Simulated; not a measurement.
Reactions of `O[SiH2][Al]([OH])[OH]`.

Program: an electronic-structure code. Geometries: PBE0-D4/def2-TZVP. ΔE: electronic, gas phase. CCSD(T)/CBS adds triple-zeta CCSD(T) − MP2 to the extrapolated MP2 energy (def2 sets, frozen cores). This one scheme is used for every species, atoms too. DFT in def2-TZVPP. Open shells (•) are unrestricted, without spin–orbit coupling. Spin–orbit coupling would lower the free atoms: a little for Al, O, Si. Bonds to Br, Se are less sure, by a few kJ/mol each and by 10 to 20 or more in all where they break to atoms, as the def2 sets lack core-valence functions. Scalar relativity is left out up to krypton. One conformer a species, not always the lowest.

| reaction | CCSD(T)/CBS(def2) (kcal/mol) |
| --- | --- |
| `O[SiH2][Al]([OH])[OH]` → `[OH][AlH][OH]` + `O[SiH]` | 42.7 |
| `O[SiH2][Al]([OH])[OH]` + `B1C[SiH2]1` → `[OH][Al]([OH])[CH]1B[SiH2]1` + `O[SiH3]` | -18.0 |
| `O[SiH2][Al]([OH])[OH]` + HBr → `[OH][Al]([OH])[Br]` + `O[SiH3]` | -39.4 |
| `O[SiH2][Al]([OH])[OH]` + H₂Se → `[OH][Al]([OH])[SeH]` + `O[SiH3]` | -28.5 |
| `O[SiH2][Al]([OH])[OH]` → Al• + 5 H• + 3 O• + Si• | ? |
| `O[SiH2][Al]([OH])[OH]` → `[OH][Al][OH]`• + `O[SiH2]`• | 73.3 |
| `O[SiH2][Al]([OH])[OH]` + `N[SiH2][AlH2]` → `O[SiH2]N[SiH2][AlH2]` + `[OH][AlH][OH]` | -20.0 |
| `O[SiH2][Al]([OH])[OH]` + `N[SiH3]` → `O[SiH2]N[SiH3]` + `[OH][AlH][OH]` | ? |
| `O[SiH2][Al]([OH])[OH]` + `CNC` → `C[N](C)[Al]([OH])[OH]` + `O[SiH3]` | ? |
| `O[SiH2][Al]([OH])[OH]` + `BC` → `CB[SiH2]O` + `[OH][AlH][OH]` | 4.6 |

Fill in the missing values. (Estimate.)

The program gave: `O[SiH2][Al]([OH])[OH]` → Al• + 5 H• + 3 O• + Si•: +870.2 kcal/mol; `O[SiH2][Al]([OH])[OH]` + `N[SiH3]` → `O[SiH2]N[SiH3]` + `[OH][AlH][OH]`: -20.1 kcal/mol; `O[SiH2][Al]([OH])[OH]` + `CNC` → `C[N](C)[Al]([OH])[OH]` + `O[SiH3]`: -20.4 kcal/mol.

Largest T1 diagnostic: 0.018, for Al•.

Wall times of runs on species here (2 to 14 atoms): PBE0-D4/def2-TZVPP single point (20 runs), 0.3 to 4.8 s each; PBE0-D4/def2-TZVP relaxation (20 runs), 2.1 to 85 s each; CCSD(T)/def2-TZVPP single point (20 runs), 0.89 s to 6.2 min each; PBE0-D4/def2-TZVP vibrational analysis (17 runs), 3.5 s to 4.1 min each. They ran on 2 to 4 threads of various AMD EPYC, Arm Neoverse and Intel Xeon processors (where recorded). Some hosts were shared with other jobs. The program was a development build.
